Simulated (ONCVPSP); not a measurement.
PBEsol ONCV dataset for curium, fully relativistic all-electron reference.

- Element: curium
- Generator: ONCVPSP 4.0.1
- Type: optimised norm-conserving Vanderbilt (ONCV)
- Functional: PBEsol
- Relativity: fully relativistic
- Frozen core: [Xe] 4f14 5d10
- Valence charge: 18
- Reference configuration: 5f7 6s2 6p6 6d1 (charge +2)
- Partial waves: 6s: rc 1.50 bohr, ncon 3, nbas 6, qcut 5 1/bohr, 2 projectors, debl 0.9 Ha; 6p: rc 1.60 bohr, ncon 4, nbas 8, qcut 5.9 1/bohr, 3 projectors, debl 0.5 Ha; 6d: rc 3.05 bohr, ncon 3, nbas 7, qcut 4.2 1/bohr, 2 projectors, debl 1.3 Ha; 5f: rc 1.30 bohr, ncon 3, nbas 7, qcut 15.1 1/bohr, 1 projector
- Local potential: polynomial inside 1.20 bohr (lpopt 2, dvloc0 1 Ha)
- Core correction: Teter function, fcfact 6, rcfact 1.65

Open shells are filled in proportion to 2j + 1.

In the s channel the program set the typed energies aside and used -2.560, 0.250 Ha. In the p channel the program set the typed energies aside and used -1.358, 0.250, 0.750 Ha (j = l + 1/2; the other j can differ).

Problem. Estimate the cutoffs (Ha) at which the residual kinetic energy of the hardest occupied pseudo-wave falls to 1 and 0.1 mHa per electron.

Solution. 70 Ha and 81 Ha.

Problem. Does the potential have ghost states?

Solution. Ghosts flagged at negative energy: p3/2 at -195.1 eV; GHOST(+) flagged for s at 90.4 eV, p1/2 at 266.8 eV, p3/2 at 382.2 eV. A true bound ghost makes a file unfit for plane-wave use.

Problem. Which valence shell sets the plane-wave cutoff?

Solution. 5f: 70 Ha for 1 mHa per electron, against 35 Ha for 6s.

Problem. Tests: 5f7 6s2 6p6 6d1 7s2; 5f7 6s2 6p6 6d1 7s1; 5f7 6s2 6p6 6d0; 5f8 6s2 6p6 6d0 7s1. Which has the largest error in its energy relative to the reference configuration, and how large is it?

Solution. 5f8 6s2 6p6 6d0 7s1, with -84 meV (all-electron minus pseudo) on -16.70 eV.

Run time: the ONCVPSP run behind this took 10 s of wall time on one thread (processor not recorded).
